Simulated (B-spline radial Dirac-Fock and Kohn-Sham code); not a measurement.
Elastic and transport cross sections of fermium for electrons

Level of theory: relativistic (Dirac) partial waves in the static field of the Dirac-Fock atom with Furness-McCarthy exchange, without polarisation or absorption potentials; a radial B-spline solver. Below a few hundred eV the neglected polarisation potential matters, most of all at small angles. σ_tr1 and σ_tr2 weight the cross section with 1 − P₁ and 1 − P₂ of cos θ; "backward" is the share scattered beyond 90°.

```csv
energy (eV),σ (a₀²),σ_tr1 (a₀²),σ_tr2 (a₀²),σ/σ_tr1,backward (%)
50,47.4,11.0,13.7,4.32,9.6
51.9,46.4,10.6,12.9,4.38,9.6
57.7,43.7,9.72,10.8,4.49,9.9
62.7,41.6,9.29,9.50,4.48,10
78.3,?,?,?,?,?
79.3,36.4,9.28,7.50,3.93,13
100,32.0,10.7,8.28,3.00,17
146,23.2,11.6,10.8,2.00,24
169,19.5,10.1,10.1,1.93,25
176,18.6,9.58,9.71,1.94,24
191,17.2,8.51,8.90,2.02,23
194,16.9,8.30,8.74,2.04,22
200,16.5,7.92,8.44,2.09,21
300,15.0,4.71,6.18,3.18,10
346,15.1,4.31,5.95,3.51,9.3
349,15.1,4.29,5.94,3.53,9.3
```

Question: Fill in the row for 78.3 eV.

Answer: σ = 36.7 a₀², σ_tr1 = 9.24 a₀², σ_tr2 = 7.54 a₀², σ/σ_tr1 = 3.97, backward 13 %. The ratio σ/σ_tr1 is roughly the number of elastic collisions that randomise the direction.

Values without a named source are computed, but for edge energies of neutral atoms, which are taken from tables.
